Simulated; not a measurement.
Trial structure: C2H7F2Si2 (charge +1), drawn as FC(F)[C@@H]([SiH2+])[SiH3].

```xyz
13

C     -0.0932    -0.2859     0.4667
Si     1.6631     0.2427     0.8560
Si    -1.0252     1.1826    -0.2404
C     -0.1083    -1.4836    -0.4890
F      0.4537    -1.1527    -1.7111
F     -1.4074    -1.9169    -0.6887
H     -0.5812    -0.5780     1.4203
H      1.8593     1.1706     1.9793
H      2.5815     0.4387    -0.2753
H     -2.4182     0.7974    -0.5106
H     -1.0076     2.2876     0.7297
H     -0.3866     1.6200    -1.4908
H      0.4703    -2.3223    -0.0462
```
Charge +1, spin multiplicity 1.

Calculation: B3LYP (VWN5)-D3(BJ)/def2-TZVP, restricted.

After 28 energy evaluations the energy has fallen by 24.6 kcal/mol and it rearranges. Against the intended bonding: Newly counted as bonds: Si2–Si3 (3.05 → 2.52 Å), Si2–H11 (3.37 → 1.68 Å). The end point (C1): minimum.

Final geometry:
Distances (Å): C1–Si2 1.874, C1–Si3 1.881, C1–C4 1.520, C1–H7 1.090, Si2–Si3 2.519, Si2–H8 1.467, Si2–H9 1.465, Si2–H11 1.677, Si3–H10 1.466, Si3–H11 1.682, Si3–H12 1.464, C4–F5 1.370, C4–F6 1.359, C4–H13 1.090; angles (°): Si2–C1–Si3 84.2, Si2–C1–C4 118.8, Si2–C1–H7 113.1, Si3–C1–C4 114.1, Si3–C1–H7 112.5, C4–C1–H7 111.5, C1–Si2–Si3 48.0, C1–Si2–H8 117.0, C1–Si2–H9 119.1, C1–Si2–H11 89.5, Si3–Si2–H8 114.6, Si3–Si2–H9 117.0, Si3–Si2–H11 41.5, H8–Si2–H9 120.3, H8–Si2–H11 99.2, H9–Si2–H11 99.9, C1–Si3–Si2 47.8, C1–Si3–H10 117.6, C1–Si3–H11 89.1, C1–Si3–H12 118.5, Si2–Si3–H10 114.7, Si2–Si3–H11 41.3, Si2–Si3–H12 116.1, H10–Si3–H11 99.0, H10–Si3–H12 120.8, H11–Si3–H12 99.4, C1–C4–F5 108.8, C1–C4–F6 109.1, C1–C4–H13 114.3, F5–C4–F6 107.4, F5–C4–H13 108.5, F6–C4–H13 108.5, Si2–H11–Si3 97.2.

Another start of this set ends 106.3 kcal/mol lower at this level (F[Si@@H]1CC[SiH2][F+]1; C1). Bonds are judged by distance (1.2 times the sum of covalent radii, 1.32 for bridging hydrogen, 1.5 where pieces are held stiffly; atoms across a flat four-ring of two O, N, S or halogen bridges, and doubly bridged s-block atoms, are not joined).
